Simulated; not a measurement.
Reactions of CH₈GeOSi, SMILES `C[SiH2][O][GeH3]`.

Computed with an electronic-structure code on PBE0-D4/def2-TZVP structures; ΔE is electronic, products minus reactants. CBS: MP2 limit from def2 TZ/QZ plus the TZ coupled-cluster correction, frozen cores. This one scheme is used for every species. Open shells (•) are unrestricted, without spin–orbit coupling. Elements past krypton have def2 core potentials. For Ge, Sn outer-core shells are correlated without core-valence functions, which leaves a few kJ/mol of doubt a bond. Scalar relativity is left out up to krypton. One conformer a species, not always the lowest.

```
                                                                  reaction  CCSD(T)/CBS(def2) (kJ/mol)
                         `C[SiH2][O][GeH3]` + H₂ → `[SiH3][O][GeH3]` + CH₄                           ?
                            `C[SiH2][O][GeH3]` → `[O][GeH3]`• + `C[SiH2]`•                         564
                                `C[SiH2][O][GeH3]` → `O[CH]([SiH3])[GeH3]`                         263
    `C[SiH2][O][GeH3]` + `[F][Sn][SH]` → `C[S][Sn][F]` + `[SiH3][O][GeH3]`                          62
                  `C[SiH2][O][GeH3]` + `CSS` → `C[SiH2]SSC` + `[OH][GeH3]`                           ?
`C[SiH2][O][GeH3]` + `NC1=C[SiH2]1` → `[GeH3][NH]C1=C[SiH2]1` + `C[SiH2]O`                           ?
                        `C[SiH2][O][GeH3]` → `[CH3]`• + `[SiH2][O][GeH3]`•                         405
                      `C[SiH2][O][GeH3]` + H₂O → `C[SiH2]O` + `[OH][GeH3]`                          22
                       `C[SiH2][O][GeH3]` + NH₃ → `N[SiH2][O][GeH3]` + CH₄                         -64
           `C[SiH2][O][GeH3]` + `CN(C)BF` → `F[SiH2][O][GeH3]` + `CBN(C)C`                         -18
```

Fill in the missing values. (Estimate.)

The program gave: `C[SiH2][O][GeH3]` + H₂ → `[SiH3][O][GeH3]` + CH₄: -18.0 kJ/mol; `C[SiH2][O][GeH3]` + `CSS` → `C[SiH2]SSC` + `[OH][GeH3]`: +43.2 kJ/mol; `C[SiH2][O][GeH3]` + `NC1=C[SiH2]1` → `[GeH3][NH]C1=C[SiH2]1` + `C[SiH2]O`: +25.4 kJ/mol.

Largest T1 diagnostic: 0.016, for `[F][Sn][SH]`.

Wall times of runs on species here (2 to 15 atoms): PBE0-D4/def2-TZVP relaxation (23 runs), 0.15 to 69 s each on 2 to 4 threads, plus one NVIDIA H100 GPU for 2 of the runs; PBE0-D4/def2-TZVP vibrational analysis (21 runs), 0.15 s to 4 min each on 2 to 4 threads, plus one NVIDIA H100 GPU for 2 of the runs. They ran on various AMD EPYC, Arm Neoverse and Intel Xeon processors (where recorded). Some hosts and some GPUs were shared with other jobs. The program was a development build.
